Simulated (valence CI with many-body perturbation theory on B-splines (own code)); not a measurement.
## Bh⁴⁴⁺: key properties

Computed by valence CI with perturbative core correlation (CI+MBPT): three valence electrons over a frozen Dirac-Fock core [Kr] 4d10 4f14, a basis of 11 s, 11 p, 10 d, 8 f, 5 g, 2 h functions for each j, with the one-electron correlation potential Σ1, the two-electron term Σ2, the three-electron term Σ3, Breit, model QED; selected CI, second order for the rest, scaled by the run's own slope (own B-spline code, finite nucleus).

The last digits are not significant, and no measured levels were compared; by estimate large intervals hold to a few tenths of a per cent, small ones and those within an open d or f shell to about a per cent. The list stops below the first excitations out of the core. The start configuration was taken from a lighter ion of the sequence.

Levels are named by their leading jj configuration (3d3/2^4 stands for four electrons in 3d with j = 3/2), which in mixed levels can hold well under half, so a name can repeat and another be missing.

Rates and lifetimes use the calculated energies. Strong lines usually hold to 10 to 20 %, long lifetimes can be off by a factor of two.

**Question.** What is the ground level?

**Answer.** (5s^2 5p1/2) J=1/2, composition 100 % 5s²5p ²P°, g = 0.659.

**Question.** Among levels below 336.80 eV, which E1 lines absorb most strongly from the ground level?

**Answer.** to (5s 5p1/2 5p3/2) J=3/2 at 4.046 nm, f = 0.893; to (5s 5p1/2 5p3/2) J=1/2 at 4.037 nm, f = 0.668; to (5s 5p1/2^2) J=1/2 at 12.24 nm, f = 0.127.

**Question.** What is the ionisation energy?

**Answer.** 1937.6 eV.

**Question.** Where does the other parity begin?

**Answer.** At (5s 5p1/2^2) J=1/2, 101.32 eV.

**Question.** Name the longest-lived excited levels whose lifetime is computed, and their main decay.

**Answer.** (5s^2 5p3/2) J=3/2 at 200.63 eV lives 7.16 ns, mostly by E1 to (5s 5p1/2^2) J=1/2.

**Question.** How well does LS coupling describe the low levels?

**Answer.** Among the lowest 7 levels the leading LS term, summed over configurations, holds 76 % on average. For single configurations the figures are 75 % in LS and 99 % in jj coupling. Terms mix most in the J = 1/2 level at 101.32 eV, where the leading one holds 50 %.

Timing: a run of the calculation behind this took 88 s of wall time on one thread of Arm Neoverse V2. The host was shared with other jobs.
